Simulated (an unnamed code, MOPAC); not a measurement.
Si13Sn1H20 nanodot, form with Sn on one chosen set of sites, neutral singlet in the gas phase. In the def2 sets core potentials replace the inner electrons of Sn.

Z-matrix (Å, degrees):
```
Si
H 1 1.5119
Si 1 2.3547 2 110.11
H 3 1.5089 1 109.94 2 59.65
H 3 1.5089 4 108.42 1 120.22
Si 3 2.3558 4 109.84 5 120.04
H 6 1.5120 3 109.25 4 -59.59
Si 1 2.3563 2 108.08 3 -119.79
H 8 1.5123 1 108.03 2 59.38
Si 8 2.3533 9 109.29 1 -120.14
H 10 1.5112 8 109.16 9 -59.24
Si 10 2.3532 11 110.34 8 -121.53
H 12 1.5092 10 109.52 11 -61.34
H 12 1.5096 13 108.15 10 -120.31
Si 1 2.3563 2 108.08 8 -120.41
H 15 1.5123 1 108.03 2 -59.38
Si 15 2.3533 16 109.29 1 120.14
H 17 1.5112 15 109.16 16 59.24
Si 17 2.3532 18 110.34 15 121.53
H 19 1.5092 17 109.52 18 61.34
H 19 1.5096 20 108.15 17 120.31
Si 8 2.3572 9 109.10 1 118.52
H 22 1.5092 8 108.87 9 -54.58
H 22 1.5095 23 108.11 8 -119.45
Si 15 2.3572 16 109.10 1 -118.52
H 25 1.5092 15 108.87 16 54.58
H 25 1.5095 26 108.11 15 119.45
Si 25 2.3586 26 108.93 27 118.66
H 28 1.5124 25 108.51 26 -54.09
Si 28 2.3525 29 109.81 22 -119.87
H 30 1.5084 28 110.34 29 -59.84
H 30 1.5084 31 108.34 28 -120.89
Sn 30 2.5881 31 110.20 32 -120.63
H 33 1.7349 30 112.54 31 59.75
```
Charge 0, spin multiplicity 1.

All levels are single points at this geometry (PBE-D3(BJ)/def2-SVP); Pople sets use spherical d functions. Orbital energies aren't observables, and empty levels follow the basis.

PM6 in MOPAC gives dipole (D) = 0.93.

Estimate the dipole (D) from each of these levels: PBE-D3(BJ)/def2-SVP in the unnamed code; PBE0-D3(BJ)/def2-SVP in the unnamed code; AM1 in MOPAC; PM3 in MOPAC; PM7 in MOPAC.


```tsv
level	dipole (D)
PBE-D3(BJ)/def2-SVP in the unnamed code	0.23
PBE0-D3(BJ)/def2-SVP in the unnamed code	0.25
AM1 in MOPAC	2.62
PM3 in MOPAC	1.31
PM7 in MOPAC	2.35
```
